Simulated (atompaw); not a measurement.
# Building the PAW (atompaw) potential for P (Z = 15) (PBEsol, scalar-relativistic).

| Property | Result |
| --- | --- |
| Element | phosphorus |
| Generator | atompaw 4.2.0.5 |
| Type | PAW |
| Functional | PBEsol |
| Relativity | scalar-relativistic |
| Frozen core | [Ne] |
| Valence charge | 5 |
| Reference configuration | 3s2 3p1 (charge +2) |
| Partial waves | 3s (bound): rc 1.30 bohr; 3s channel at -0.3 Ry: rc 1.30 bohr; 3p (bound): rc 1.80 bohr; 3p channel at -1.05 Ry: rc 1.80 bohr |
| Local potential | vpsmatchnc scheme with l = 2 at 0 Ry, radius 1.80 bohr |
| Core correction | smooth core density matched at 0.95 bohr |
| Augmentation charge | sinc compensation charge, radius 1.55 bohr; PAW radius 1.80 bohr; waves and projectors: modrrkj vanderbiltortho |

All-electron outer shells of the reference configuration (PBEsol, scalar-relativistic, ld1.x):

```tsv
shell	level (eV)	outermost node (bohr)	outermost maximum (bohr)
3s	-33.90	0.65	1.52
3p	-24.24	0.63	1.68
```

**Question.** Does the generator finish with these settings?

**Answer.** No. atompaw 4.2.0.5 stopped with "atompaw: The overlap operator has at least one negative eigenvalue!": the overlap operator built from these waves and projectors is not positive definite.

Timing: the atompaw run behind this lasted 0.54 s of wall time on one thread (processor not recorded).
